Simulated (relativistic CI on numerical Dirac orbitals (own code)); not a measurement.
## Forbidden transitions in Md75+

These numbers are calculated, not measured: Dirac-Coulomb-Breit CI, separate exchange-only KLI orbitals for each configuration, model QED (radiative potential, 1s self-energy scaled to tabulated hydrogen-like ionisation energies), unscaled Slater integrals (own radial code, finite nucleus).

Configuration list (outside the closed core [Ne]): 3s²3p⁶3d⁸, 3s²3p⁵3d⁹, 3s²3p⁴3d¹⁰, 3s3p⁶3d⁹, 3p⁶3d¹⁰, 3s3p⁵3d¹⁰, 3s²3p⁶3d⁷4s, 3s²3p⁶3d⁷4p, 3s²3p⁴3d⁹4s, 3s²3p⁶3d⁷4d, 3s²3p⁵3d⁸4s, 3s²3p⁶3d⁷4f, 3s²3p⁴3d⁹4p, 3s²3p⁴3d⁹4d, 3s²3p⁶3d⁶4s², 3s²3p⁵3d⁸4p, 3s3p⁵3d⁹4s, 3s²3p⁶3d⁶4s4p, 3s²3p⁵3d⁸4d, 3s3p⁵3d⁹4p, 3s²3p⁶3d⁷5s, 3s²3p⁶3d⁶4s4d, 3s²3p⁵3d⁸4f, 3s²3p⁶3d⁶4p², 3s3p⁶3d⁸4s, 3s²3p⁵3d⁷4s², 3s3p⁵3d⁹4d, 3s²3p⁶3d⁷5p, 3s²3p⁶3d⁶4p4d, 3s²3p⁶3d⁷5d, 3p⁶3d⁹4s, 3s²3p⁵3d⁷4s4p, 3s²3p⁶3d⁷5f, 3s3p⁶3d⁸4p, 3s²3p⁶3d⁷5g, 3p⁶3d⁹4p. Levels of other configurations are missing.

| λ vac (nm) | Lower | Upper | Type | A (s⁻¹) | gf | Branching (%) |
| --- | --- | --- | --- | --- | --- | --- |
| 0.33157 | 3s²3p⁶3d⁸ ¹D2 [2] | 3s²3p⁶3d⁷4s ¹F3 [58] | E2 | 5.51e+10 | 6.35e-04 | 45.2 |
| 0.33169 | 3s²3p⁶3d⁸ ³F4 [1] | 3s²3p⁶3d⁷4s ³P2 [55] | E2 | 5.59e+10 | 4.61e-04 | 30.9 |
| 0.33178 | 3s²3p⁶3d⁸ ¹S0 [3] | 3s²3p⁶3d⁷4s ³D2 [61] | E2 | 4.87e+10 | 4.02e-04 | 25.6 |
| 0.33211 | 3s²3p⁶3d⁸ ¹D2 [2] | 3s²3p⁶3d⁷4s ³F4 [56] | E2 | 4.28e+10 | 6.37e-04 | 47.4 |
| 0.33212 | 3s²3p⁶3d⁸ ³F4 [1] | 3s²3p⁶3d⁷4s ³H6 [51] | E2 | 5.80e+10 | 1.25e-03 | 84.4 |
| 0.33218 | 3s²3p⁶3d⁸ ³F4 [1] | 3s²3p⁶3d⁷4s ⁵P3 [50] | E2 | 2.22e+10 | 2.58e-04 | 46.0 |
| 0.33275 | 3s²3p⁶3d⁸ ³F3 [4] | 3s²3p⁶3d⁷4s ⁵F3 [80] | E2 | 4.82e+10 | 5.60e-04 | 57.7 |
| 0.33284 | 3s²3p⁶3d⁸ ³F4 [1] | 3s²3p⁶3d⁷4s ³F4 [47] | E2 | 2.46e+10 | 3.68e-04 | 17.1 |
| 0.33319 | 3s²3p⁶3d⁸ ³F4 [1] | 3s²3p⁶3d⁷4s ⁵F5 [46] | E2 | 4.29e+10 | 7.86e-04 | 77.6 |
| 0.33390 | 3s²3p⁶3d⁸ ³F4 [1] | 3s²3p⁶3d⁷4s ⁵F4 [43] | E2 | 2.03e+10 | 3.05e-04 | 40.8 |
| 0.35736 | 3s²3p⁶3d⁸ ¹G4 [6] | 3s²3p⁶3d⁷4s ³D2 [61] | E2 | 5.10e+10 | 4.89e-04 | 26.8 |
| 0.35896 | 3s²3p⁶3d⁸ ³F4 [1] | 3s²3p⁶3d⁷4s ¹D2 [35] | E2 | 3.61e+10 | 3.49e-04 | 18.4 |
| 0.35931 | 3s²3p⁶3d⁸ ³F4 [1] | 3s²3p⁶3d⁷4s ³D3 [34] | E2 | 5.23e+10 | 7.09e-04 | 45.3 |
| 0.36013 | 3s²3p⁶3d⁸ ³F3 [4] | 3s²3p⁶3d⁷4s ¹H5 [53] | E2 | 2.37e+10 | 5.07e-04 | 17.6 |
| 0.36040 | 3s²3p⁶3d⁸ ³P2 [5] | 3s²3p⁶3d⁷4s ³F3 [57] | E2 | 4.46e+10 | 6.08e-04 | 43.3 |
| 0.36045 | 3s²3p⁶3d⁸ ¹D2 [2] | 3s²3p⁶3d⁷4s ¹D2 [35] | E2 | 5.07e+10 | 4.94e-04 | 25.9 |
| 0.36049 | 3s²3p⁶3d⁸ ¹G4 [6] | 3s²3p⁶3d⁷4s ¹F3 [58] | E2 | 5.41e+10 | 7.37e-04 | 44.4 |
| 0.36055 | 3s²3p⁶3d⁸ ³F4 [1] | 3s²3p⁶3d⁷4s ³P2 [32] | E2 | 4.20e+10 | 4.09e-04 | 46.5 |
| 0.36075 | 3s²3p⁶3d⁸ ³F3 [4] | 3s²3p⁶3d⁷4s ⁵P2 [48] | E2 | 4.22e+10 | 4.11e-04 | 42.5 |
| 0.36113 | 3s²3p⁶3d⁸ ¹G4 [6] | 3s²3p⁶3d⁷4s ³F4 [56] | E2 | 3.17e+10 | 5.58e-04 | 35.1 |
| 0.36133 | 3s²3p⁶3d⁸ ³F3 [4] | 3s²3p⁶3d⁷4s ³F4 [47] | E2 | 5.94e+10 | 1.05e-03 | 41.2 |
| 0.36152 | 3s²3p⁶3d⁸ ³P2 [5] | 3s²3p⁶3d⁷4s ³P2 [55] | E2 | 7.27e+10 | 7.13e-04 | 40.2 |
| 0.36182 | 3s²3p⁶3d⁸ ¹D2 [2] | 3s²3p⁶3d⁷4s ¹P1 [33] | E2 | 1.21e+11 | 7.12e-04 | 85.2 |
| 0.36219 | 3s²3p⁶3d⁸ ³F3 [4] | 3s²3p⁶3d⁷4s ³F3 [44] | E2 | 7.33e+10 | 1.01e-03 | 56.4 |
| 0.36228 | 3s²3p⁶3d⁸ ¹G4 [6] | 3s²3p⁶3d⁷4s ¹H5 [53] | E2 | 9.88e+10 | 2.14e-03 | 73.6 |
| 0.36231 | 3s²3p⁶3d⁸ ³F4 [1] | 3s²3p⁶3d⁷4s ³F4 [31] | E2 | 1.15e+11 | 2.04e-03 | 68.8 |
| 0.36289 | 3s²3p⁶3d⁸ ³P2 [5] | 3s²3p⁶3d⁷4s ³F4 [47] | E2 | 3.33e+10 | 5.92e-04 | 23.1 |
| 0.36290 | 3s²3p⁶3d⁸ ³F4 [1] | 3s²3p⁶3d⁷4s ⁵F5 [30] | E2 | 3.31e+10 | 7.18e-04 | 93.2 |
| 0.36382 | 3s²3p⁶3d⁸ ¹D2 [2] | 3s²3p⁶3d⁷4s ³F4 [31] | E2 | 4.18e+10 | 7.47e-04 | 24.9 |
| 0.36388 | 3s²3p⁶3d⁸ ¹S0 [3] | 3s²3p⁶3d⁷4s ¹D2 [35] | E2 | 4.70e+10 | 4.66e-04 | 24.0 |

Terms are leading LS components. Brackets give the number of a level in order of energy, since labels repeat. The list gives strong lines, with weight on those to low levels, among the lowest 400 of 7795 levels, so that lines to higher ones, which can be the strongest, are missing. Levels whose partners in the same complex of configurations lie outside the list can be far off, and so can their lines. Rates are taken at the computed energies, electric ones in the length gauge.

At this charge energies of transitions that change n are usually good to better than 1 %, and those within a shell (Δn = 0) to a few per cent.

LS names give the leading component of a level, which can be under half, so a name can repeat, a term be missing and a line seem to break the LS rules.

The run behind this took 6.8 s (wall time) on one thread (processor not recorded).
